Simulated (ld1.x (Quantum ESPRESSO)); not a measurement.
Cutoff test, Ac, TM

```json
{"Element": "Ac", "Generator": "ld1.x (Quantum ESPRESSO) 7.5", "Type": "norm-conserving Troullier–Martins (Kleinman–Bylander form)", "Functional": "PBEsol", "Relativity": "scalar-relativistic", "Frozen core": "[Rn]", "Valence charge": "3", "Reference configuration": "6d2 7s1 7p0", "Partial waves": "7s (bound): rc 3.75 bohr; 7p (bound, empty): rc 3.25 bohr; 6d (bound): rc 3.45 bohr; 5f channel at 0.05 Ry: rc 4.00 bohr", "Local potential": "all-electron potential smoothed inside 3.65 bohr (lloc = -2)", "Core correction": "a·sin(br)/r model core, default radius (core density twice the valence density)"}
```

The pseudo-atom Hamiltonian at the reference potential is diagonalised in spherical Bessel functions j_l(qr) that vanish at 20 bohr, with q² up to the cutoff. All-electron valence levels (Ry): 7s -0.2698, 7p -0.0763, 6d -0.1364.

**Question.** How do the lowest levels (Ry) of each channel move with the cutoff, and are there ghosts?

**Answer.**

| cutoff (Ry) | s #1 | s #2 | p #1 | p #2 | d #1 | f #1 | Σ f·Δε (mRy) |
| --- | --- | --- | --- | --- | --- | --- | --- |
| 8 | -0.2698 | -0.0004 | -2.1064 | -0.0383 | -0.1358 | 0.0865 | 1.3 |
| 10 | -0.2698 | -0.0004 | -2.8827 | -0.0462 | -0.1364 | 0.0864 | 0.2 |
| 12 | -0.2698 | -0.0004 | -3.5652 | -0.0530 | -0.1364 | 0.0860 | 0.1 |
| 15 | -0.2699 | -0.0004 | -4.4290 | -0.0611 | -0.1364 | 0.0827 | 0.0 |
| 400 | -0.2699 | -0.0004 | -6.2091 | -0.0762 | -0.1364 | 0.0482 | 0.0 |

Result: ghost state, extra bound levels that the all-electron valence spectrum of the same l lacks: p at -84.5 eV (a true bound ghost makes a file unfit for plane-wave use); 10 mRy is reached at 8 Ry and 1 mRy at 10 Ry.

The cutoffs count occupied waves only; the empty 7p level needs 21 Ry at the loose tolerance.

Time and hardware: the run behind this took 1.8 s (wall time) on one thread (processor not recorded).
